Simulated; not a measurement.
def2 core potentials replace the inner electrons of In. The geometry has C3v symmetry (within 0.05 Å) and had no frequency check at the DFT level, so a distortion to lower symmetry isn't ruled out.

In7N7H20 nanodot (charge 0, multiplicity 1)

Level of theory: PBE0-D3(BJ)/def2-SVP // PBE-D3(BJ)/def2-SVP run with an electronic-structure code.

```json
{
  "HOMO": "-6.67 eV",
  "dipole_moment": "2.480 e·Å",
  "LUMO": "-1.18 eV",
  "HOMO–LUMO gap": "5.49 eV",
  "vertical ionisation energy (Delta-SCF)": "7.98 eV",
  "total_energy": "-46958.60 eV"
}
```

```xyz
34

N     -1.8080     0.5879     0.5880
In    -0.7469    -0.7469     1.9006
In    -0.7472     1.9003    -0.7474
N      0.5879    -1.8081     0.5880
N      0.5876     0.5876    -1.8085
In     1.9003    -0.7472    -0.7474
In    -3.2968    -0.6566    -0.6561
N     -1.8180    -1.8179    -1.8172
In    -0.6566    -3.2968    -0.6561
In    -0.6571    -0.6571    -3.2965
N      0.6723     0.6722     3.0692
N      0.6718     3.0695     0.6714
In     2.0366     2.0365     2.0356
N      3.0695     0.6717     0.6714
H     -2.4439     1.1645     1.1645
H     -1.5540    -1.5540     3.2097
H     -1.5546     3.2091    -1.5547
H      1.1645    -2.4439     1.1644
H      1.1640     1.1640    -2.4446
H      3.2091    -1.5546    -1.5548
H     -4.0618     0.5425    -1.6777
H     -4.0617    -1.6777     0.5434
H     -2.4170    -2.4169    -2.4159
H      0.5425    -4.0618    -1.6777
H     -1.6778    -4.0617     0.5434
H      0.5420    -1.6787    -4.0616
H     -1.6787     0.5420    -4.0615
H      0.0709     1.2174     3.7069
H      1.2174     0.0708     3.7069
H      0.0702     3.7070     1.2166
H      1.2165     3.7073     0.0698
H      3.0426     3.0425     3.0411
H      3.7070     0.0701     1.2166
H      3.7073     1.2165     0.0698
```
Charge 0, spin multiplicity 1.
